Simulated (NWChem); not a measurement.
# GaH$_{2}$SCl$_{2}$F; SMILES of its parts S.[F][Ga]([Cl])[Cl]

```xyz
7

Ga     0.1651     0.1881     0.2622
F     -0.3345    -0.1502     1.9381
Cl    -0.2635     2.1533    -0.5072
Cl     1.8987    -0.9197    -0.4190
S     -1.6995    -1.3437    -0.6140
H     -0.7970    -2.3635    -0.7134
H     -1.9187    -1.5878     0.7131
```
Atoms are numbered in this order, from 1.

All runs: NWChem. Pople sets run with spherical d functions. Coordinates come from a PBE-D3(BJ)/def2-SVP optimisation. Level M06-2X/6-31G*: energy and gradient on several grids; changes count from the extra-fine grid, which is no exact limit either.

```
grid     size of the energy change (μHa)  largest change of a gradient component (μHa/bohr)
-------  -------------------------------  -------------------------------------------------
xcoarse                            10000                                               2000
coarse                               400                                                700
medium                                70                                                400
fine                                < 10                                                 70
xfine                               < 10                                               < 30
```
